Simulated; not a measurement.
Reactions of GeH$_{8}$OSi$_{2}$ (`O[SiH2][SiH2][GeH3]`).

Isolated molecules relaxed with PBE0-D4/def2-TZVP; ΔE leaves out vibrations. CCSD(T)/CBS is the MP2 limit (def2-TZVPP, def2-QZVPP) plus CCSD(T) − MP2 in def2-TZVPP, frozen cores. This one scheme is used for every species. For Ge outer-core shells are correlated without core-valence functions, which leaves a few kJ/mol of doubt a bond. Scalar relativity is left out up to krypton. One conformer a species, not always the lowest.

(1) Order these by ΔE at CCSD(T)/CBS, lowest first. (Best estimate.)
A. `O[SiH2][SiH2][GeH3]` + H–F → `O[SiH2][SiH2]F` + GeH₄
B. `O[SiH2][SiH2][GeH3]` + SiH₄ → `[SiH3][SiH2][SiH2][GeH3]` + H₂O
C. `O[SiH2][SiH2][GeH3]` + H₂O → `O[SiH2][GeH3]` + silanol
D. `O[SiH2][SiH2][GeH3]` + `[OH][GeH3]` → `O[SiH2][O][GeH3]` + `[SiH3][GeH3]`
E. `O[SiH2][SiH2][GeH3]` + `[SiH3][GeH2][GeH2][SiH2][GeH3]` → `[SiH3][GeH2][GeH2][SiH2][SiH2][GeH3]` + `O[SiH2][GeH3]`
F. `O[SiH2][SiH2][GeH3]` + `O[SiH](O)F` → `O[SiH](F)[O][GeH3]` + `O[SiH2][SiH3]`
G. `O[SiH2][SiH2][GeH3]` + `C=N` → `C=N[SiH2][GeH3]` + silanol

Largest T1 diagnostic: 0.013, for `[SiH3][SiH2][SiH2][GeH3]`.

Results:

(1) D (-130.5 kJ/mol), A (-90.5 kJ/mol), C (-73.0 kJ/mol), G (-28.8 kJ/mol), F (-12.3 kJ/mol), E (-3.7 kJ/mol), B (+66.3 kJ/mol).

Wall-clock times of runs on species here (2 to 20 atoms): PBE0-D4/def2-TZVPP single point (19 runs), 0.15 to 7 s each on 2 to 8 threads, plus one NVIDIA H100 GPU for 2 of the runs; PBE0-D4/def2-TZVP vibrational analysis (14 runs), 0.8 s to 3.3 min each on 2 to 8 threads. They ran on various AMD EPYC, Arm Neoverse and Intel Xeon processors (where recorded). Some hosts and some GPUs were shared, and the program was a development build.
